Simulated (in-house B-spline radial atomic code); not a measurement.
Radial electron density of Mc+, [Xe] 4f14 (5d3/2)3 (5d5/2)6 5f14 6s2 6p6 6d10 7s2 7p3. Level of theory: Dirac-Kohn-Sham PBE, spherical fractional occupations, Fermi nucleus of rms radius 6.10357 fm; calculated with a radial B-spline atomic code at the basis-set limit.

Columns: r (bohr), 4πr²n(r) (electrons per bohr), bar.

```
0.000174    11.83 ##
 0.00022    16.36 ###
0.000278    22.13 ####
0.000352    29.51 ######
0.000445    38.68 #######
0.000562    49.95 #########
0.000711    63.78 ############
0.000899    80.25 ###############
 0.00114    99.72 ###################
 0.00144    121.3 #######################
 0.00182    144.7 ###########################
  0.0023    168.3 ###############################
  0.0029    189.8 ####################################
 0.00367    206.9 #######################################
 0.00464    216.2 ########################################
 0.00587    215.4 ########################################
 0.00742    205.1 ######################################
 0.00939    189.9 ####################################
  0.0119    178.7 #################################
   0.015    181.4 ##################################
   0.019    200.7 ######################################
   0.024    225.1 ##########################################
  0.0303    233.9 ############################################
  0.0384      217 #########################################
  0.0485    196.4 #####################################
  0.0613    205.6 ######################################
  0.0775    235.3 ############################################
  0.0981    229.9 ###########################################
   0.124    184.7 ###################################
   0.157    170.5 ################################
   0.198    188.9 ###################################
   0.251    158.8 ##############################
   0.317    97.99 ##################
   0.401    78.89 ###############
   0.507    77.88 ###############
   0.641    58.37 ###########
    0.81    37.59 #######
    1.02    25.72 #####
     1.3    16.89 ###
    1.64    10.06 ##
    2.07     5.34 #
    2.62     2.55 
    3.31    1.105 
    4.19   0.3932 
    5.29   0.1019 
    6.69  0.01574 
    8.46 0.001207 
    10.7 3.862e-05
```

On this grid the curve has 4 maxima, near 0.00464, 0.0303, 0.0775, 0.198 bohr.

The 5d5/2 radial function P(r) = rR(r), positive near the nucleus, with its small component Q(r) (sign convention: Q ≈ (P' + κP/r)/2c):

```csv
r (bohr),P,Q
0.00367,0.001931,-0.0002735
0.00587,0.006877,-0.0009706
0.00939,0.02332,-0.003281
0.015,0.07286,-0.01023
0.024,0.201,-0.02837
0.0384,0.4482,-0.06483
0.0613,0.6792,-0.1077
0.0981,0.3739,-0.1003
0.157,-0.6477,-0.001688
0.251,-0.6744,0.06437
0.401,1.052,0.002076
0.641,1.416,-0.03388
1.02,0.4108,-0.01049
1.64,0.02562,-0.0006113
```

Run time: the run behind this took 1.9 s on one thread (processor not recorded).
